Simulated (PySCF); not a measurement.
Isomers of C7H8N2S, from PBE0-D3(BJ)/def2-SVP geometry optimisation, gas phase in PySCF. One conformer each, no zero-point energy, no frequencies.

Question: Which isomer lies lowest at this level?
A. `[CH3:1][NH:2][c:3]1[cH:4][s:5][c:6]2[cH:7][cH:8][nH:9][c:10]12` with C1–N2–C3–C4 5°: A = 1920, B = 1019, C = 669.3 MHz, dipole 3.77 D
B. `[CH:1]#[C:2][CH2:3][n:4]1[n:5][cH:6][cH:7][c:8]1[S:9][CH3:10]` with C2–C3–N4–N5 106°, C7–C8–S9–C10 23°: A = 1444, B = 1085, C = 680.2 MHz, dipole 2.60 D
C. `[C-:1]#[N+:2][c:3]1[cH:4][cH:5][c:6]([S:7][CH3:8])[n:9]1[CH3:10]` with C5–C6–S7–C8 0°: A = 2940, B = 729.5, C = 588.9 MHz, dipole 4.64 D

Answer: A. That is `CNc1csc2cc[nH]c12`, 30.6 kcal/mol below the next.

| SMILES | mapped SMILES | E (Eh) | relative (kcal/mol) | relative (kJ/mol) | dipole (D) |
| --- | --- | --- | --- | --- | --- |
| CNc1csc2cc[nH]c12 | [CH3:1][NH:2][c:3]1[cH:4][s:5][c:6]2[cH:7][cH:8][nH:9][c:10]12 | -778.27685 | 0.0 | 0.0 | 3.77 |
| [C-]#[N+]c1ccc(SC)n1C | [C-:1]#[N+:2][c:3]1[cH:4][cH:5][c:6]([S:7][CH3:8])[n:9]1[CH3:10] | -778.22811 | 30.6 | 127.9 | 4.64 |
| C#CCn1nccc1SC | [CH:1]#[C:2][CH2:3][n:4]1[n:5][cH:6][cH:7][c:8]1[S:9][CH3:10] | -778.18362 | 58.5 | 244.8 | 2.60 |

As drawn, the lowest has an N–H bond, which the highest lacks; the highest has a C≡C bond and an N–N linkage, which the lowest lacks.

Run times: 3 timed runs behind this (PBE0-D3(BJ)/def2-SVP geometry optimisation; inputs of 18 atoms) took 64 s to 5.1 min of wall time each, on one thread of Arm Neoverse V2 or Intel Xeon 6975P-C (where recorded). Some hosts were shared with other jobs.
